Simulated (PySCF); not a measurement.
C₇H₅F (charge +1 and doublet state).
Geometry (GFN2-xTB, Å), atoms numbered from 1 in this order:
```
atom  x, y, z in Å
C1     3.1984   -0.3051   -0.1368
C2     1.9904   -0.2236   -0.0871
C3     0.6057   -0.1309   -0.0283
C4    -0.1403    1.0638    0.0083
F5     0.3505    2.2592   -0.0056
C6    -1.5862    0.7744    0.0691
C7    -1.5980   -0.7160    0.0640
C8    -0.3296   -1.2104    0.0071
H9     4.2502   -0.3784   -0.1813
H10   -2.1363    1.2081   -0.7759
H11   -2.0610    1.2029    0.9611
H12   -2.5037   -1.2964    0.0979
H13   -0.0446   -2.2472   -0.0102
```

The species is `[CH+]=[C]C1=C(F)CC=C1` [radical] (charge +1).

Method: UKS B3LYP, pcH-1 on C F H, non-relativistic, mean-field spin-orbit, GIAO in PySCF. Geometry: GFN2-xTB; no solvent, vibrations or thermal averaging. The geometry wasn't refined by DFT: couplings that depend on bond lengths, twists or pyramidal angles can differ widely from those at the functional's own minimum, by a factor of two or more for some ions and for spin on atoms past the first row. The SCF solution wasn't tested for stability.

The largest Mulliken spin populations are on C4 (+0.39), C7 (+0.35), C1 (+0.21) and C3 (+0.12). Three atoms exceed +0.15.

(1) McConnell's relation a(H) = Q·ρ ties the coupling of a proton on a planar π carbon to the spin population of that carbon. What Q do the computed values give?

Results:

(1) 
| H | C | ρ(C) | a(H) (G) | a/ρ (G) |
| --- | --- | --- | --- | --- |
| H12 | C7 | +0.355 | -9.05 | -25.5 |

One proton gives one ratio, Q = -25.5 G, and no test of linearity. In McConnell's picture π spin on carbon polarises the C–H bond and leaves opposite spin at the proton, which makes Q negative, as found here.

Couplings in gauss use g_iso = 2.0034.

The SMILES draws the unpaired electron on C2; the largest computed Mulliken spin population is on C4 (0.39 against -0.04).

Timing: the PySCF run behind this (13 atoms in its input) took 60 s of wall time on one thread of Arm Neoverse V1, with a peak memory of 0.96 GiB. The host was shared with other jobs.
